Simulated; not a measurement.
Task: Species: Fm XLIX. Configuration: [Kr] 4d10 4f6 (the NIST ground configuration). Method: scalar-relativistic Kohn-Sham, LDA (Slater exchange, Perdew-Wang correlation), spin-unpolarised, spherical densities, finite nucleus; Fermi nuclear charge, rms radius 5.89 fm (estimated from 0.836 A^(1/3) + 0.57 fm); computed with a radial shooting solver on a logarithmic mesh with Libxc functionals. Some entries of the table are withheld. Estimate them.

| orbital | occ. | eigenvalue (eV) | <1/r> (bohr^-1) | <r^2> (bohr^2) |
|---|---|---|---|---|
| 1s | 2 | -144620.2 | 143.6 | 0.0002052 |
| 2s | 2 | -29681.93 | 33.93 | 0.003029 |
| 2p | 6 | (1) | (2) | 0.002844 |
| 3s | 2 | -9247.181 | 12.45 | 0.01928 |
| 3p | 6 | -7773.932 | 10.52 | 0.02134 |
| 3d | 10 | -6666.222 | 9.647 | 0.01784 |
| 4s | 2 | -3855.089 | 5.695 | 0.08180 |
| 4p | 6 | -3347.039 | 4.956 | 0.09486 |
| 4d | 10 | -2913.934 | 4.545 | 0.09761 |
| 4f | 6 | -2511.033 | 4.259 | (3) |
| 5s | 0 | -2074.777 | 3.086 | 0.2595 |
| 5p | 0 | -1861.669 | 2.771 | 0.2995 |
| 5d | 0 | -1668.305 | (4) | 0.3253 |
| 5f | 0 | -1490.650 | 2.401 | 0.3282 |

Result: 
(1) 2p eigenvalue (eV): -24294.24
(2) 2p <1/r> (bohr^-1): 26.91
(3) 4f <r^2> (bohr^2): 0.08363
(4) 5d <1/r> (bohr^-1): 2.569

Run time: the run behind this needed 0.11 s of wall time on one thread (processor not recorded).
